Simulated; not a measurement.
Values are calculated unless marked as measured or tabulated.
Bk22+, 75 electrons, occupied as [Xe] 4f14 5d7 (the NIST ground configuration).

Code: a radial shooting solver on a logarithmic mesh with Libxc functionals. Model: scalar-relativistic Kohn-Sham, PBE, spin-polarised, spherical densities, finite nucleus; open shells are filled with parallel spins first (spin-orbit coupling, left out, can overturn this in heavy ions); Fermi nuclear charge, rms radius 5.82 fm (estimated from 0.836 A^(1/3) + 0.57 fm).

Energy parts (hartree):
part                       energy
total                 -31879.4792
kinetic                38371.2366
electron-nucleus      -80062.5285
Hartree                10311.2197
exchange-correlation    -499.4070

Orbitals (lengths in bohr, moments of r in powers of bohr; r(max) is where P^2 peaks):
[
 {"orbital": "1s up", "occ.": "1", "eigenvalue (hartree)": "-4872.090", "r(max)": "0.007360"},
 {"orbital": "1s down", "occ.": "1", "eigenvalue (hartree)": "-4872.090", "r(max)": "0.007360"},
 {"orbital": "2s up", "occ.": "1", "eigenvalue (hartree)": "-945.3813", "r(max)": "0.04444"},
 {"orbital": "2s down", "occ.": "1", "eigenvalue (hartree)": "-945.3484", "r(max)": "0.04444"},
 {"orbital": "2p up", "occ.": "3", "eigenvalue (hartree)": "-773.8925", "r(max)": "0.03857"},
 {"orbital": "2p down", "occ.": "3", "eigenvalue (hartree)": "-773.8636", "r(max)": "0.03857"},
 {"orbital": "3s up", "occ.": "1", "eigenvalue (hartree)": "-256.7479", "r(max)": "0.1262"},
 {"orbital": "3s down", "occ.": "1", "eigenvalue (hartree)": "-256.7334", "r(max)": "0.1262"},
 {"orbital": "3p up", "occ.": "3", "eigenvalue (hartree)": "-209.7052", "r(max)": "0.1303"},
 {"orbital": "3p down", "occ.": "3", "eigenvalue (hartree)": "-209.6895", "r(max)": "0.1303"},
 {"orbital": "3d up", "occ.": "5", "eigenvalue (hartree)": "-172.1142", "r(max)": "0.1068"},
 {"orbital": "3d down", "occ.": "5", "eigenvalue (hartree)": "-172.0889", "r(max)": "0.1068"},
 {"orbital": "4s up", "occ.": "1", "eigenvalue (hartree)": "-80.97473", "r(max)": "0.2799"},
 {"orbital": "4s down", "occ.": "1", "eigenvalue (hartree)": "-80.94499", "r(max)": "0.2799"},
 {"orbital": "4p up", "occ.": "3", "eigenvalue (hartree)": "-65.57790", "r(max)": "0.3015"},
 {"orbital": "4p down", "occ.": "3", "eigenvalue (hartree)": "-65.55068", "r(max)": "0.3015"},
 {"orbital": "4d up", "occ.": "5", "eigenvalue (hartree)": "-51.23658", "r(max)": "0.3037"},
 {"orbital": "4d down", "occ.": "5", "eigenvalue (hartree)": "-51.20410", "r(max)": "0.3038"},
 {"orbital": "4f up", "occ.": "7", "eigenvalue (hartree)": "-36.51179", "r(max)": "0.2603"},
 {"orbital": "4f down", "occ.": "7", "eigenvalue (hartree)": "-36.47742", "r(max)": "0.2604"},
 {"orbital": "5s up", "occ.": "1", "eigenvalue (hartree)": "-31.86741", "r(max)": "0.5674"},
 {"orbital": "5s down", "occ.": "1", "eigenvalue (hartree)": "-31.72915", "r(max)": "0.5664"},
 {"orbital": "5p up", "occ.": "3", "eigenvalue (hartree)": "-26.70243", "r(max)": "0.6269"},
 {"orbital": "5p down", "occ.": "3", "eigenvalue (hartree)": "-26.54463", "r(max)": "0.6259"},
 {"orbital": "5d up", "occ.": "5", "eigenvalue (hartree)": "-21.45868", "r(max)": "0.6847"},
 {"orbital": "5d down", "occ.": "2", "eigenvalue (hartree)": "-21.29620", "r(max)": "0.6840"},
 {"orbital": "6s up", "occ.": "0", "eigenvalue (hartree)": "-16.59030", "r(max)": "1.048"},
 {"orbital": "6s down", "occ.": "0", "eigenvalue (hartree)": "-16.49776", "r(max)": "1.050"},
 {"orbital": "6p up", "occ.": "0", "eigenvalue (hartree)": "-14.50116", "r(max)": "1.161"},
 {"orbital": "6p down", "occ.": "0", "eigenvalue (hartree)": "-14.42488", "r(max)": "1.163"}
]

The highest occupied level is 5d down at -579.50 eV. The electron density at the nucleus is 1.054e+07 e/bohr^3 (large components only). For comparison, the ionisation energy in NIST's Atomic Spectra Database is 590 eV (theoretical). In exact Kohn-Sham theory the highest level is minus the ionisation energy, but local and semilocal functionals leave it too shallow, through self-interaction and a potential that decays too fast; potentials with the right tail come closer. Summed over all electrons, <r^2> = 11.74 bohr^2, which gives a Langevin (diamagnetic) susceptibility term of -9.3 x 10^-6 cm^3/mol. The spin density at the nucleus is -92.40 e/bohr^3 (1s -2.82, 2s -26.89, 3s 3.73, 4s 23.99, 5s -90.41). Spin moment in Bohr magnetons: 3. The density falls to 0.001 e/bohr^3 at r = 1.68 bohr.

The run behind this needed 0.27 s of wall time on one thread (processor not recorded).
